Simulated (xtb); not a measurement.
The aim was a calculation of NO, doublet, at a GFN2-xTB geometry with GFN2-xTB run with xtb.

Input for xtb:
```
$ xtb mol.xyz --gfn 2 --uhf 1 --json

# file mol.xyz
2

N     -0.00000000    -0.00000000    -0.61625478
O      0.00000000     0.00000000     0.53922293

# file .CHRG
1
```

It wrote (shortened):

```
   ID    Z sym.   atoms
    1    7 N      1
    2    8 O      2

           -------------------------------------------------
          |                Calculation Setup                |
           -------------------------------------------------

           -------------------------------------------------
          |                 G F N 2 - x T B                 |
           -------------------------------------------------

          ...................................................
          :                      SETUP                      :
          :.................................................:
          :  # basis functions                   8          :
          :  # atomic orbitals                   8          :
          :  # shells                            4          :
          :  # electrons                        10          :
          :  max. iterations                   250          :
          :  Hamiltonian                  GFN2-xTB          :
          :  restarted?                      false          :
          :  GBSA solvation                  false          :
          :  PC potential                    false          :
          :  electronic temp.          300.0000000     K    :
          :  accuracy                    1.0000000          :
          :  -> integral cutoff          0.2500000E+02      :
          :  -> integral neglect         0.1000000E-07      :
          :  -> SCF convergence          0.1000000E-05 Eh   :
          :  -> wf. convergence          0.1000000E-03 e    :
          :  Broyden damping             0.4000000          :
          :  net charge                          1          :
          :  unpaired electrons                  1          :
          ...................................................

 iter      E             dE          RMSdq      gap      omega  full diag
   1     -6.2700622 -0.627006E+01  0.113E+01    4.63       0.0  T
   2     -6.2919096 -0.218474E-01  0.548E+00    4.55       1.0  T
   3     -6.2953548 -0.344520E-02  0.340E+00    4.16       1.0  T
   4     -6.2980058 -0.265095E-02  0.330E-01    4.00       1.0  T
   5     -6.2980083 -0.247638E-05  0.642E-02    4.03       1.1  T
   6     -6.2980084 -0.191002E-06  0.173E-02    4.02       4.1  T
   7     -6.2980085 -0.228773E-07  0.127E-03    4.02      55.5  T
   8     -6.2980085 -0.157841E-08  0.400E-05    4.02    1766.1  T
   9     -6.2980085 -0.195399E-13  0.801E-06    4.02    8832.0  T

[...]
         :: total energy              -6.268657410531 Eh    ::
[...]
         1        2.0000           -1.2137305             -33.0273
         2        2.0000           -1.0577361             -28.7825
         3        2.0000           -1.0346311             -28.1537
         4        2.0000           -1.0346311             -28.1537
         5        2.0000           -0.9061117             -24.6566 (HOMO)
         6                         -0.7582152             -20.6321 (LUMO)
         7                         -0.7582152             -20.6321
         8                          0.0254527               0.6926
      -------------------------------------------------------------
                  HL-Gap            0.1478965 Eh            4.0245 eV
             Fermi-level           -0.8321634 Eh          -22.6443 eV

     #   Z          covCN         q      C6AA      α(0)
     1   7 N        0.923     0.632    12.584     5.126
     2   8 O        0.923     0.368    10.970     4.442

 Mol. C6AA /au·bohr⁶  :         46.985560
 Mol. C8AA /au·bohr⁸  :        993.393281
 Mol. α(0) /au        :          9.567659

Wiberg/Mayer (AO) data.
largest (>0.10) Wiberg bond orders for each atom

 ---------------------------------------------------------------------------
     #   Z sym  total        # sym  WBO       # sym  WBO       # sym  WBO
 ---------------------------------------------------------------------------
     1   7 N    2.866 --     2 O    2.866
     2   8 O    2.866 --     1 N    2.866
 ---------------------------------------------------------------------------

Topologies differ in total number of bonds
Writing topology from bond orders to xtbtopo.mol

molecular dipole:
                 x           y           z       tot (Debye)
 q only:        0.000       0.000      -0.360
   full:        0.000      -0.000      -0.119       0.304
molecular quadrupole (traceless):
                xx          xy          yy          xz          yz          zz
 q only:       -0.620       0.000      -0.620       0.000       0.000       1.239
  q+dip:       -0.438       0.000      -0.438      -0.000       0.000       0.877
   full:        0.221       0.000       0.221      -0.000       0.000      -0.442

           -------------------------------------------------
          | TOTAL ENERGY               -6.268657410531 Eh   |
          | GRADIENT NORM               0.307692273024 Eh/α |
          | HOMO-LUMO GAP               4.024467336258 eV   |
           -------------------------------------------------

normal termination of xtb
```

Find the mistake and give the fix.

A .CHRG file left from another job sets the charge, as no --chrg was typed. The run ends without an error, but with the wrong result: -6.26866 Eh against -6.82834 Eh for the correct input (351.2 kcal/mol). Signs: gap 4.02 eV in place of 0.00 eV; gradient norm 0.308 Eh/bohr in place of 0.000 Eh/bohr. Mend: delete the file or type --chrg.
```diff
-$ xtb mol.xyz --gfn 2 --uhf 1 --json
+$ xtb mol.xyz --gfn 2 --chrg 0 --uhf 1 --json
-# file .CHRG
-1
-
```
